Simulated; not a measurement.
Species: Pr3+. Configuration: [Xe] 6p2 (not the ground configuration).

Method: non-relativistic Kohn-Sham, exchange-only PBE, spin-polarised, spherical densities, point nucleus; open shells are filled with parallel spins first (spin-orbit coupling, left out, can overturn this in heavy ions); relativity is left out, which matters for an element this heavy; computed with a radial shooting solver on a logarithmic mesh with Libxc functionals.

Energy parts (hartree):
part                   energy
total              -8917.1790
kinetic             8917.1790
electron-nucleus  -21020.1984
Hartree             3388.8151
exchange            -202.9746

Orbitals (lengths in bohr, moments of r in powers of bohr; <r^-3> diverges for s and p1/2):
orbital	occ.	eigenvalue (hartree)	<r^4>	<r^-3>	<1/r>	<r>
1s up	1	-1460.822	1.980e-06	-	58.46	0.02573
1s down	1	-1460.821	1.980e-06	-	58.46	0.02573
2s up	1	-229.7566	0.0003417	-	13.51	0.1101
2s down	1	-229.7561	0.0003417	-	13.51	0.1101
2p up	3	-217.6309	0.0002197	6897	13.53	0.09353
2p down	3	-217.6299	0.0002197	6897	13.53	0.09353
3s up	1	-51.24837	0.01332	-	5.028	0.2874
3s down	1	-51.24737	0.01331	-	5.028	0.2874
3p up	3	-45.98315	0.01241	1358	4.962	0.2773
3p down	3	-45.98200	0.01241	1358	4.962	0.2773
3d up	5	-36.17374	0.009375	227.3	4.846	0.2483
3d down	5	-36.17265	0.009375	227.3	4.846	0.2483
4s up	1	-11.71759	0.3219	-	2.149	0.6476
4s down	1	-11.71537	0.3217	-	2.149	0.6475
4p up	3	-9.72416	0.3720	300.8	2.060	0.6647
4p down	3	-9.72177	0.3717	300.8	2.060	0.6646
4d up	5	-6.21062	0.5300	42.58	1.866	0.7069
4d down	5	-6.20775	0.5291	42.60	1.867	0.7067
5s up	1	-2.75398	8.012	-	0.9081	1.457
5s down	1	-2.74405	7.926	-	0.9088	1.455
5p up	3	-2.15015	11.67	54.61	0.8276	1.587
5p down	3	-2.13894	11.37	54.88	0.8299	1.581
6p up	2	-0.76810	263.8	11.13	0.3614	3.536

The highest occupied level is 6p up at -20.901 eV. The density falls to 0.001 e/bohr^3 at r = 4.87 bohr. The electron density at the nucleus is 1.458e+05 e/bohr^3. Summed over all electrons, <r^2> = 60.59 bohr^2, which gives a Langevin (diamagnetic) susceptibility term of -48 x 10^-6 cm^3/mol. Spin moment in Bohr magnetons: 2. The spin density at the nucleus is -0.12178 e/bohr^3 (1s -0.05918, 2s 0.00972, 3s 0.00389, 4s 0.01355, 5s -0.08975). Virial ratio -V/T = 2.00000.

The calculation behind this took 0.16 s of wall time on one thread (processor not recorded).
